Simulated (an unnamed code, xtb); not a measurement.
H2MgSi2Te: which of two structures lies lower

Structure X is a singlet given by its coordinates and structure Y is a singlet given by its coordinates. Both are isolated molecules in the gas phase, relaxed with B3LYP-D3(BJ)/def2-SVP.

X (Å):

```yaml
atoms:
  - { symbol: Mg, position_ang: [-2.1074, 0.6839, 1.0833] }
  - { symbol: Si, position_ang: [-0.8470, -1.0777, 2.4897] }
  - { symbol: Si, position_ang: [-2.3430, -2.4293, 3.7462] }
  - { symbol: Te, position_ang: [-3.0864, -0.0261, 3.7947] }
  - { symbol: H, position_ang: [-2.6607, 1.6719, -0.1719] }
  - { symbol: H, position_ang: [0.2932, -0.7852, 3.4404] }
```

Close contacts (Å): Mg1–Si2 2.58, Mg1–Te4 2.97, Si2–Si3 2.38, Si2–Te4 2.80, Si3–Te4 2.52, Mg1–H5 1.69, Si2–H6 1.51.

Y (Å):

```yaml
atoms:
  - { symbol: Mg, position_ang: [-2.2594, 0.2247, 0.8741] }
  - { symbol: Si, position_ang: [-1.2560, 0.5107, 3.2268] }
  - { symbol: Si, position_ang: [-2.1701, -2.0760, 2.7136] }
  - { symbol: Te, position_ang: [-2.3685, -1.0981, 4.9308] }
  - { symbol: H, position_ang: [-2.8823, 0.4639, -0.6802] }
  - { symbol: H, position_ang: [0.1675, -0.0185, 3.2669] }
```

Close contacts (Å): Mg1–Si2 2.57, Mg1–Si3 2.95, Si2–Si3 2.79, Si2–Te4 2.59, Si3–Te4 2.43, Mg1–H5 1.69, Si2–H6 1.52.

Problem. Estimate E(Y) − E(X) at the level CCSD(T)/def2-SVP + ΔMP2/def2-TZVPP.

Solution. Calculated at CCSD(T)/def2-SVP + ΔMP2/def2-TZVPP: E(Y) − E(X) = +39.3 kJ/mol, so structure X lies lower.

Level by level:

```
                             level               geometry  E(Y) − E(X) (kJ/mol)  departure from the last row (kJ/mol)  job, with rough time for the two
             B3LYP-D3(BJ)/def2-SVP  B3LYP-D3(BJ)/def2-SVP                   +44.3                                  +5.0             optimisation, 1.7 min
                       HF/def2-SVP  B3LYP-D3(BJ)/def2-SVP                   +70.8                                 +31.5           part of the CCSD(T) run
                      MP2/def2-SVP  B3LYP-D3(BJ)/def2-SVP                   +48.2                                  +8.9           part of the CCSD(T) run
                  CCSD(T)/def2-SVP  B3LYP-D3(BJ)/def2-SVP                   +45.9                                  +6.6                      single point
CCSD(T)/def2-SVP + ΔMP2/def2-TZVPP  B3LYP-D3(BJ)/def2-SVP                   +39.3                                                      single point, 45 s
```

The levels shown agree on the order. The largest departure from CCSD(T)/def2-SVP + ΔMP2/def2-TZVPP is that of HF/def2-SVP, 31.5 kJ/mol. Levels run at GFN2-xTB geometries aren't shown. The last row adds to CCSD(T) the change of the MP2 difference between the two basis sets, here −6.6 kJ/mol.

With harmonic frequencies from B3LYP-D3(BJ)/def2-SVP (ideal gas, rigid rotor, one conformer each, 298.15 K, 1 atm): on the last row, ΔE + ΔZPE = +39.0, ΔH = +39.2, ΔG = +37.8 kJ/mol.

The T1 diagnostic of structure Y is large, so the coupled-cluster value is less sure. The correlated steps freeze 15 core orbitals; the filled d shell of Te is correlated; the last core shell of Mg is correlated, in a basis made for valence electrons. Atoms past krypton carry core potentials in the def2 sets and no spin–orbit term is included. Programs: unnamed code; the last row on 1 thread of Arm Neoverse V2 on a shared host.

Hardware: 14 timed runs behind this (inputs of 6 atoms), on one thread of Arm Neoverse V2. The machines were shared, and the unnamed code was a development build.
